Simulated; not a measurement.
Question: These are the eigenvalues of the occupied orbitals of an atom or ion with whole-number occupations (eV). All-electron calculation, non-relativistic Kohn-Sham, TPSS, spin-polarised, spherical densities, point nucleus; meta-GGA in the generalised Kohn-Sham scheme. Program: a radial shooting solver on a logarithmic mesh with Libxc functionals.

| orbital | eigenvalue |
|---|---|
| 1s down | -88469.79 |
| 1s up | -88469.77 |
| 2s up | -16042.98 |
| 2s down | -16042.65 |
| 2p up | -15516.46 |
| 2p down | -15516.26 |
| 3s up | -4777.016 |
| 3s down | -4766.064 |
| 3p up | -4525.840 |
| 3p down | -4515.877 |
| 3d up | -4059.376 |
| 3d down | -4052.081 |
| 4s up | -1901.782 |
| 4s down | -1889.905 |
| 4p up | -1787.970 |
| 4p down | -1775.801 |
| 4d up | -1579.729 |
| 4d down | -1566.680 |
| 4f up | -1303.940 |

Which element is it, and in what charge state? The configuration may be excited. Open shells, if any, are filled with parallel spins first.

Answer: Z = 86, radon, charge +33: Rn33+ in [Kr] 4d10 4f7. The list shows which subshells hold electrons but not how many an open one holds; the 1s level, -3251.2 hartree, gives Z - s = 80.6 by -(Z - s)^2/2, which with screening narrows Z to a few neighbours, and the depths of the outer levels then fix element, charge and occupations together.

Cost: the run behind this needed 0.22 s (wall time) on one thread (processor not recorded).
